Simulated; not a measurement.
The numbers below are computed, except where a source is named.
Task: Neutral roentgenium, configuration [Rn] 5f14 6d9 7s2 (a chosen configuration; the ground configuration is not known). Code: a radial shooting solver on a logarithmic mesh with Libxc functionals. Model: scalar-relativistic Kohn-Sham, PBEsol, spin-polarised, spherical densities, finite nucleus; open shells are filled with parallel spins first (spin-orbit coupling, left out, can overturn this in heavy ions); Fermi nuclear charge, rms radius 6.05 fm (estimated from 0.836 A^(1/3) + 0.57 fm). Some entries of the table are withheld. Estimate them.

orbital,occ.,eigenvalue (eV),<r> (bohr)
1s up,1,-187423.7,0.009985
1s down,1,-187423.7,0.009985
2s up,1,-37977.06,0.04191
2s down,1,-37977.03,0.04191
2p up,3,-28730.63,0.04206
2p down,3,-28730.60,0.04206
3s up,1,-10146.26,0.1093
3s down,1,-10146.24,0.1093
3p up,3,-7676.078,0.1187
3p down,3,-7676.063,0.1187
3d up,5,-6144.617,0.1095
3d down,5,-6144.592,0.1095
4s up,1,-2876.503,0.2333
4s down,1,-2876.475,0.2333
4p up,3,-2076.892,0.2612
4p down,3,-2076.866,0.2612
4d up,5,-1494.192,0.2698
4d down,5,-1494.161,0.2698
4f up,7,-948.8148,0.2564
4f down,7,-948.7854,0.2564
5s up,1,-734.4195,0.4613
5s down,1,-734.3544,0.4613
5p up,3,-468.9128,0.5331
5p down,3,-468.8545,0.5331
5d up,5,-257.8955,0.6028
5d down,5,-257.8362,0.6027
6s up,1,-127.7075,0.9504
6s down,1,-127.4665,0.9496
5f up,7,(1),0.7301
5f down,7,(2),0.7294
6p up,3,(3),1.196
6p down,3,(4),1.194
7s up,1,-9.1004,(5)
7s down,1,-8.7289,(6)
6d up,5,-7.6410,1.814
6d down,4,-7.1272,1.826

Result: 
(1) 5f up eigenvalue (eV): -64.8111
(2) 5f down eigenvalue (eV): -64.6992
(3) 6p up eigenvalue (eV): -57.8668
(4) 6p down eigenvalue (eV): -57.4307
(5) 7s up <r> (bohr): 2.514
(6) 7s down <r> (bohr): 2.536

Run time: the calculation behind this took 0.36 s of wall time on one thread (processor not recorded).
